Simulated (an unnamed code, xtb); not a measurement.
C5H4N2S: which of two isomers lies lower

Structure X is `Cc1csnc1C#N`, a singlet and structure Y is `N#Cc1cscc1N`, a singlet. Both are isolated molecules in the gas phase, relaxed with r2SCAN-D4/def2-SVP; the shapes shown needn't be the lowest conformers.

X (Å):

```tsv
atom	x (Å)	y (Å)	z (Å)
C	-1.1421	1.7476	-0.0202
C	-0.9208	0.4965	-0.8079
C	-0.6335	0.3975	-2.1529
C	-0.9771	-0.8326	-0.2590
C	-1.2568	-1.0796	1.1231
N	-0.7585	-1.8528	-1.0824
N	-1.4891	-1.2153	2.2565
S	-0.4673	-1.2528	-2.5939
H	-1.0482	2.6399	-0.6532
H	-0.4142	1.8278	0.8030
H	-2.1439	1.7512	0.4385
H	-0.5187	1.2111	-2.8714
```

Y (Å):

```
atom    x (Å)    y (Å)    z (Å)
   C  -2.2935   1.3312  -1.6290
   C  -1.6421   0.2507  -0.9800
   C  -2.0629  -1.0707  -1.0124
   C  -0.0184  -0.7523   0.3606
   C  -0.4473   0.4449  -0.1851
   N  -2.7886   2.2620  -2.1307
   N   0.1678   1.6701  -0.0753
   S  -1.0354  -2.0734  -0.0954
   H  -2.9313  -1.4716  -1.5334
   H   0.8531  -0.9240   0.9912
   H  -0.4120   2.4801  -0.2693
   H   0.7961   1.7962   0.7084
```

Energies in hartree; the thermal terms are from GFN2-xTB frequencies at re-optimised GFN2-xTB minima (ideal gas, soft modes damped towards free rotors, one conformer each, 298.15 K, 1 atm) and include the zero-point energy:

```
                              X           Y
E, CCSD(T)/def2-SVP  −698.889590  −698.893534
    E, MP2/def2-SVP  −698.806997  −698.810776
  E, MP2/def2-TZVPP  −699.540633  −699.543502
  zero-point energy     0.079543     0.079571
       H(298 K) − E     0.088127     0.087996
       G(298 K) − E     0.046778     0.047629
```

Problem. Correct the CCSD(T) difference for the basis set by the MP2 change, then work out ΔE, ΔE₀, ΔH and ΔG for X → Y in kJ/mol (1 Eh = 2625.50 kJ/mol) and the equilibrium ratio [Y]/[X].

Solution. 1. Differences Y − X: CCSD(T) −0.003944, MP2 in the small set −0.003779, MP2 in the large set −0.002869 Eh.
2. ΔE = −0.003944 + (−0.002869 − (−0.003779)) = −0.003034 Eh = −7.97 kJ/mol.
3. ΔE₀ = ΔE + ΔZPE = −0.003034 + (+0.000028) Eh = −7.89 kJ/mol.
4. ΔH = ΔE + (−0.000131) Eh = −8.31 kJ/mol.
5. ΔG = ΔE + (+0.000851) Eh = −5.73 kJ/mol, so ΔS = (ΔH − ΔG)/T = −8.6 J/(mol K).
6. kT = 0.9442 mEh, so K = [Y]/[X] = exp(−ΔG/kT) = exp(+2.31) ≈ 10.

Structure Y is favoured at this temperature. An error of 4 kJ/mol in ΔG would change K by a factor of 5. GFN2-xTB, HF/STO-3G gave ΔE the other sign. Mirror images and further conformers aren't counted.

As drawn, Y has 1 C∷C, 1 C∷S, 1 C–N, 2 N–H in place of 1 C–C, 1 N∷S, 1 C∷N, 2 C–H (∷ is an aromatic bond).

Other levels gave ΔE = +22.2 (GFN2-xTB); +32.1 (HF/STO-3G, GFN2-xTB geometries); −29.2 (r2SCAN-D4/def2-SVP//GFN2-xTB); −26.7 (r2SCAN-D4/def2-SVP); −32.9 (HF/def2-SVP); −9.9 (MP2/def2-SVP); −10.4 (CCSD(T)/def2-SVP) kJ/mol. The correlated steps freeze 12 core orbitals. Programs: unnamed code, xtb 6.7.1.

Wall-clock times with 12 atoms in the input: unnamed code (10 runs), 0.24 to 26 s each. They ran on 4 threads of Arm Neoverse V1. The hosts were shared, so the times are rough. The unnamed code was a development build.
